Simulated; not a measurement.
`CCBC(=O)O` + `BO` → `CCBBO` + `O=CO`  (formal exchange of groups at a B–C bond)

Gas-phase electronic energies from the program, PBE0-D4/def2-TZVP geometries. CCSD(T)/CBS adds triple-zeta CCSD(T) − MP2 to the extrapolated MP2 energy (def2 sets, frozen cores). This one scheme is used for every species. Functionals use def2-TZVPP. B3LYP here is the variant with VWN-RPA as its local correlation; programs differ in this. One conformer a species, not always the lowest.

```csv
level,ΔE (kJ/mol)
PBE,35.6
B3LYP,39.5
```

(1) What does CCSD(T)/CBS give? (An estimate is asked.)

Largest T1 diagnostic among the species: 0.016.

## Answers

(1) The program gave: +41.3 kJ/mol. The listed levels differ from it by -5.7, -1.8 kJ/mol.

CCSD(T)/CBS has its own doubt, a few kJ/mol and more with outer-core shells, so smaller differences from it don't rank the levels.

Wall-clock times of runs on species here: CCSD(T)/def2-TZVPP single point (4 runs), 2.5 s to 6 min each. They ran on 2 to 4 threads of AMD EPYC or Arm Neoverse V1 (where recorded). Some shared hosts; development build.
